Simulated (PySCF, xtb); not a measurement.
pyridine (C₅H₅N), SMILES c1ccccn1.

Geometry: B3LYP-D3(BJ)/def2-SVP.

The numbers are results of IEF-PCM-ωB97X/def2-SVP in PySCF, not measurements.

The values are the electrostatic part of the solvation free energy, E(continuum) − E(gas) at the gas-phase geometry, in a cavity of scaled van der Waals radii (PySCF's table); cavitation and dispersion terms are not included. In vacuum the orbital gap is 11.17 eV. The dipole moment in vacuum is 2.19 D.

Computed values in water (ε = 78.36), n-hexane (ε = 1.88), 2-propanol (ε = 19.26):
```tsv
solvent	ε	ΔG(elec) (kcal/mol)	dipole (D)	gap (eV)
water	78.36	-4.4	2.97	11.21
n-hexane	1.88	-1.5	2.44	11.23
2-propanol	19.26	-4.1	2.91	11.21
```

For comparison, GFN2-xTB/ALPB(water) (xtb, at the GFN2-xTB geometry, all terms of that model) gives -2.5 kcal/mol.
